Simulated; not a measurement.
Someone proposes this structure and relaxes it. H8O3Si3 (intended: SMILES O[Si](O)([SiH3])O[SiH3]), torsions set: Si4-Si2-O5-Si6 = -120 deg, H7-O1-Si2-Si4 = 0 deg, Si4-Si2-O3-H8 = 120 deg.

```xyz
14

O     -1.2601    -0.3830    -0.7915
Si    -0.3378     0.1889     0.5385
O     -1.3536     0.2447     1.9248
Si     0.3839     2.2534     0.0463
O      0.9906    -0.8879     0.7866
Si     0.8683    -2.1592    -0.3711
H     -1.2386     0.3570    -1.4493
H     -2.2251    -0.1068     1.6125
H      1.3039     2.1862    -1.0985
H     -0.7690     3.0980    -0.2984
H      1.0771     2.8327     1.2058
H      1.9865    -3.0925    -0.1713
H      0.9592    -1.6245    -1.7388
H     -0.3854    -2.9070    -0.1957
```
Charge 0, spin multiplicity 1.

Level of theory: PBE0/def2-TZVP, restricted.

After 95 energy evaluations the energy has fallen by 0.85 eV and the intended bonds are there. The end point (C1): minimum. The set torsions now read 80, 90, 154°.

Final geometry:
Bond lengths (Å): O1–Si2 1.641, O1–H7 0.958, Si2–O3 1.634, Si2–Si4 2.337, Si2–O5 1.635, O3–H8 0.960, Si4–H9 1.489, Si4–H10 1.487, Si4–H11 1.488, O5–Si6 1.639, Si6–H12 1.486, Si6–H13 1.483, Si6–H14 1.485; angles (°): Si2–O1–H7 117.1, O1–Si2–O3 107.0, O1–Si2–Si4 113.5, O1–Si2–O5 107.1, O3–Si2–Si4 107.2, O3–Si2–O5 112.4, Si4–Si2–O5 109.6, Si2–O3–H8 117.4, Si2–Si4–H9 109.5, Si2–Si4–H10 110.9, Si2–Si4–H11 110.7, H9–Si4–H10 108.6, H9–Si4–H11 108.2, H10–Si4–H11 108.9, Si2–O5–Si6 146.4, O5–Si6–H12 110.4, O5–Si6–H13 107.9, O5–Si6–H14 110.3, H12–Si6–H13 109.5, H12–Si6–H14 109.2, H13–Si6–H14 109.5.

Bonds are judged by distance (1.2 times the sum of covalent radii, 1.32 for bridging hydrogen, 1.5 where pieces are held stiffly; atoms across a flat four-ring of two O, N, S or halogen bridges, and doubly bridged s-block atoms, are not joined).

The first relaxation and Hessian took very roughly 50 core-minutes.
